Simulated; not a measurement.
Cost and result for the atomization energy of `C[CH2][In]([NH2])[SH]` (13 atoms, 12 bonds).

Z-matrix (Å, degrees):
```
C
C 1 1.522
H 1 1.095 2 111.3
H 1 1.093 2 111.9 3 -120.0
H 1 1.093 2 111.9 3 120.0
In 2 2.151 1 113.4 3 179.9
H 2 1.093 1 111.3 3 59.3
H 2 1.093 1 111.3 3 -59.2
S 6 2.404 2 118.5 1 0.7
N 6 2.019 2 127.8 1 -173.4
H 9 1.343 6 94.0 2 -177.3
H 10 1.009 6 119.0 2 -163.6
H 10 1.009 6 119.5 2 -24.6
```

Total charge 0; spin multiplicity 1. Correlated methods include outer-core shells of In, which these sets cover unevenly. In: def2 effective core potential. The structure was optimised at the PBE0-D4/def2-TZVP level. It is one conformer, not always the lowest. Program: an electronic-structure code. All runs use 2 threads of an AMD EPYC 7R13 on a shared host and a share of an NVIDIA H100 80 GB. Times are those of one run each, without the atoms' runs, and a repeat can differ threefold. Electronic energies, without spin–orbit coupling; frozen cores. CCSD(T)/CBS adds CCSD(T) − MP2 in def2-TZVPP to the MP2 limit, and its time is that of the two runs behind it. T1 = 0.013. With those shells the extrapolation isn't a true limit. B3LYP takes the VWN-RPA correlation (the form of Gaussian; ORCA's B3LYP/G).

CCSD(T)/CBS is a level of theory with its own doubt, some kJ/mol a heavy atom from the limit and from the frozen cores, so smaller differences don't rank the functionals.

```
                             level  functions  wall time
                PBE0-D4/def2-TZVPP        297      4.2 s
   PBE-D4/def2-TZVPP (with forces)        297      4.4 s
r2SCAN-D4/def2-TZVPP (with forces)        297        6 s
                 B2PLYP/def2-TZVPP        297        6 s
 B3LYP-D4/def2-TZVPP (with forces)        297        6 s
                ωB97X-V/def2-TZVPP        297        7 s
                    MP2/def2-QZVPP        563        7 s
  ωB97M-V/def2-TZVPP (with forces)        297      7.5 s
                CCSD(T)/def2-TZVPP        297       11 s
                 CCSD(T)/CBS(def2)          –       18 s
```

Problem. What atomization energy does each give, and how far from CCSD(T)/CBS? (An estimate is asked.)

Solution. Computed: 
```tsv
level	atomization (kcal/mol)	difference from CCSD(T)/CBS	per bond
PBE0-D4/def2-TZVPP	1048.0	-4.1	-0.3
PBE-D4/def2-TZVPP (with forces)	1063.5	11.4	1.0
r2SCAN-D4/def2-TZVPP (with forces)	1047.2	-4.9	-0.4
B2PLYP/def2-TZVPP	1033.4	-18.7	-1.6
B3LYP-D4/def2-TZVPP (with forces)	1044.6	-7.5	-0.6
ωB97X-V/def2-TZVPP	1052.8	0.7	0.1
MP2/def2-QZVPP	1047.7	-4.4	-0.4
ωB97M-V/def2-TZVPP (with forces)	1052.2	0.1	0.0
CCSD(T)/def2-TZVPP	1022.5	-29.6	-2.5
CCSD(T)/CBS(def2)	1052.1	0.0	0.0
```

In def2-TZVPP, CCSD(T) changes the Hartree–Fock value by +275.7 kcal/mol (the triples alone add +15.9 kcal/mol) and MP2 changes it by +283.4 kcal/mol; breaking electron pairs costs correlation energy, which Hartree–Fock lacks. From PBE to PBE0 (25 % exact exchange), in def2-TZVPP and without D4, the atomization energy moves by −14.6 kcal/mol: exact exchange takes away binding that semilocal exchange gives to molecules. The D4 term adds +10.1 kcal/mol with B3LYP and +5.4 kcal/mol with PBE0; it sums over pairs of atoms, weighted by their polarisabilities, and B3LYP, whose exchange is more repulsive, gets the larger term.

Spin–orbit coupling would lower the free In atoms strongly, and the atomization energy with them, by more than many differences here.
